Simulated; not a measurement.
Reactions of CH₇AlN₂ (`C[NH][AlH][NH2]`).

Isolated molecules relaxed with PBE0-D4/def2-TZVP; ΔE leaves out vibrations. CCSD(T)/CBS adds triple-zeta CCSD(T) − MP2 to the extrapolated MP2 energy (def2 sets, frozen cores). This one scheme is used for every species. For Br, Se outer-core shells are correlated without core-valence functions, which leaves a few kJ/mol of doubt a bond. Scalar relativity is left out up to krypton. One conformer a species, not always the lowest.

(1) Order these by ΔE at CCSD(T)/CBS, lowest first. (An estimate is asked.)
A. `C[NH][AlH][NH2]` + H₂ → `[NH2][AlH2]` + CH₃NH₂
B. `C[NH][AlH][NH2]` + H₂Se → `[NH2][AlH][SeH]` + CH₃NH₂
C. `C[NH][AlH][NH2]` + `O=C[SiH](O)O` → `CO[SiH](O)C=O` + `[NH2][AlH][NH2]`
D. `C[NH][AlH][NH2]` + `[NH2][Al]([F])[Br]` → `C[NH][Al]([F])[Br]` + `[NH2][AlH][NH2]`
E. `C[NH][AlH][NH2]` + `O[SiH2][SiH3]` → `[NH2][AlH][O][SiH2][SiH3]` + CH₃NH₂
F. `C[NH][AlH][NH2]` + `BO` → `B[O][AlH][NH2]` + CH₃NH₂

Largest T1 diagnostic: 0.014, for `O=C[SiH](O)O`.

Answers

(1) E (-79.3 kJ/mol), F (-50.9 kJ/mol), B (-38.3 kJ/mol), D (-1.2 kJ/mol), C (+11.1 kJ/mol), A (+67.7 kJ/mol).

Wall times of runs on species here (2 to 13 atoms): PBE0-D4/def2-TZVP relaxation (15 runs), 0.15 to 71 s each; PBE0-D4/def2-TZVP vibrational analysis (13 runs), 0.15 s to 3.1 min each. They ran on 2 to 4 threads of various AMD EPYC, Arm Neoverse and Intel Xeon processors (where recorded). Some hosts were shared with other jobs. The program was a development build.
